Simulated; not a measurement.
Ideal-gas functions of BFH5NSi (`BN[SiH2]F`) at 400 K and 1 bar, from a frequency run at PBE0-D4/def2-TZVP.

Molar mass 76.94 g/mol, point group C1 (symmetry number 1), electronic degeneracy 1, moments of inertia 33.792, 146.381, 155.997 u Å². Harmonic wavenumbers (cm⁻¹, unscaled): 70, 237, 275, 380, 652, 744, 755, 822, 878, 935, 954, 980, 1022, 1169, 1278, 1400, 2253, 2285, 2576, 2661, 3592.

Use S(trans) = R[1.5 ln M + 2.5 ln T − 1.1517]; rotational temperatures θ = 24.2544 K / I; S(rot) = R[ln(√π/σ · √(T³/θAθBθC)) + 1.5]; for each mode x = 1.438777 ν̃/T, S = R[x/(eˣ − 1) − ln(1 − e⁻ˣ)] and H = RT x/(eˣ − 1); 1 cm⁻¹ = 0.0119627 kJ/mol; R = 8.31446 J/(mol·K).

Q: By hand: the entropy, in J/(mol·K).

A: Translation 169.1. Rotation: θ = 0.7178, 0.1657, 0.1555 K, giving 108.5. Vibration, mode by mode: 19.80, 9.89, 8.74, 6.33, 2.90, 2.24, 2.17, 1.79, 1.53, 1.30, 1.23, 1.14, 1.01, 0.65, 0.47, 0.33, 0.02, 0.02, 0.01, 0.01, 0.00, in all 61.6. Electronic 0.0. Sum 339.2 J/(mol·K).

Q: By hand: H − E and G − E in kJ/mol, counted from the electronic energy.

A: Zero-point energy ½ × 25918 × 0.0119627 = 155.0; thermal vibration 13.6; translation, rotation and pV give 4 RT = 13.3. H − E = 181.9 kJ/mol, and G − E = 181.9 − 400 × 339.2/1000 = 46.2 kJ/mol.

Vibration gives 18 % of the entropy, 19.8 J/(mol·K) of it from the mode under 150 cm⁻¹: soft modes count most, and the harmonic formula is weakest for them. The sum counts one conformer and one mirror image; others add a mixing term.

Wall-clock times of runs on this molecule (9 atoms): PBE0-D4/def2-TZVP relaxation, 29 s; PBE0-D4/def2-TZVP vibrational analysis, 92 s. They ran on 2 threads of Arm Neoverse V2. The hosts were shared with other jobs. The program was a development build.
